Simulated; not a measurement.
Vertical singlet–triplet gap (eV) of eight silicon and germanium compounds: PBE beside PBE0, computed with an electronic-structure code for isolated molecules in the bases named; differences from unrounded values. The eight are the first of their class met in an unordered collection, after screening for sound electronic states; none was chosen by its value. Functionals give these values as differences of separate SCF runs (ΔSCF), EOM-CCSD as a root; each molecule has one DFT geometry for both levels.

| molecule | basis | PBE0 | PBE | difference |
|---|---|---|---|---|
| CH6O3Si2, SMILES O=C([SiH2]O)[SiH2]O | def2-SVPD | 1.99 | [?] | [?] |
| Ge(F)(Cl)2(Me) (CH3Cl2FGe), SMILES [CH3][Ge]([F])([Cl])[Cl] | def2-SVPD | 6.43 | 5.82 | -0.61 |
| ClH₆NSi₂, SMILES [SiH2]([SiH2]Cl)N | def2-SVPD | 4.73 | [?] | [?] |
| Si(H)(F)(Br)(OMe) (CH4BrFOSi), SMILES CO[SiH](F)Br | def2-SVPD | 7.17 | [?] | [?] |
| FH₆NOSi₂, SMILES [SiH3][Si@@](F)(O)N | def2-SVPD | 6.05 | 5.67 | -0.38 |
| ClH7OSi3, SMILES [SiH3]O[SiH2][SiH2]Cl | def2-TZVPD | 4.82 | 4.39 | -0.43 |
| 1,3-oxasiletane-2,4-dione (C2H2O3Si), SMILES O=C1[SiH2]C(O1)=O | def2-SVPD | 3.87 | 3.65 | -0.22 |
| C₂H₇ClOSi, SMILES C[C@@H](O)[SiH2]Cl | def2-TZVPD | 6.03 | 5.53 | -0.50 |

What belongs in the gaps? (An estimate is asked for; the answer gives what the named calculation found.)


- Si(H)(F)(Br)(OMe) (CH4BrFOSi), SMILES CO[SiH](F)Br, PBE: 6.66
- Si(H)(F)(Br)(OMe) (CH4BrFOSi), SMILES CO[SiH](F)Br, difference: -0.50
- ClH₆NSi₂, SMILES [SiH2]([SiH2]Cl)N, PBE: 4.34
- ClH₆NSi₂, SMILES [SiH2]([SiH2]Cl)N, difference: -0.39
- CH6O3Si2, SMILES O=C([SiH2]O)[SiH2]O, PBE: 2.01
- CH6O3Si2, SMILES O=C([SiH2]O)[SiH2]O, difference: 0.02

PBE lies below PBE0 in 7 and above it in 1 of the eight; the mean signed difference is -0.38 and the largest -0.61 eV.
